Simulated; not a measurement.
`N[SiH](F)/N=C/O` + `[OH][SbH2]` → `N[SiH](F)[O][SbH2]` + `N=CO`  (ligand exchange at the Si–N bond)

Gas-phase electronic energies from the program, PBE0-D4/def2-TZVP geometries. CBS: MP2 limit from def2 TZ/QZ plus the TZ coupled-cluster correction, frozen cores. This one scheme is used for every species. DFT in def2-TZVPP. def2 core potentials past Kr. For Sb outer-core shells are correlated without core-valence functions, which leaves a few kJ/mol of doubt a bond. One conformer a species, not always the lowest.

```json
{"species": "`N[SiH](F)/N=C/O`", "ωB97X-V energy (Eh)": "-615.30972"}
{"species": "`[OH][SbH2]`", "ωB97X-V energy (Eh)": "-317.26011"}
{"species": "`N[SiH](F)[O][SbH2]`", "ωB97X-V energy (Eh)": "-762.70193"}
{"species": "`N=CO`", "ωB97X-V energy (Eh)": "-169.89244"}
```

Work out ΔE.

ΔE = (-762.70193) + (-169.89244) − (-615.30972) − (-317.26011) = -0.02454 Eh = -64.4 kJ/mol. CCSD(T)/CBS gives -67.4 kJ/mol.

Largest T1 diagnostic among the species: 0.014.

The D4 term adds −4.4 kJ/mol with B3LYP and −2.3 kJ/mol with PBE0; it sums over pairs of atoms, weighted by their polarisabilities, and B3LYP, whose exchange is more repulsive, gets the larger term.

B3LYP here is the variant with VWN-RPA as its local correlation; programs differ in this.

Wall-clock times of runs on species here (5 to 11 atoms): PBE0-D4/def2-TZVPP single point (4 runs), 0.85 to 3.9 s each; CCSD(T)/def2-TZVPP single point (4 runs), 8 s to 5.7 min each. They ran on 2 to 4 threads of Arm Neoverse V1 or Arm Neoverse V2. The hosts were shared with other jobs. The program was a development build.
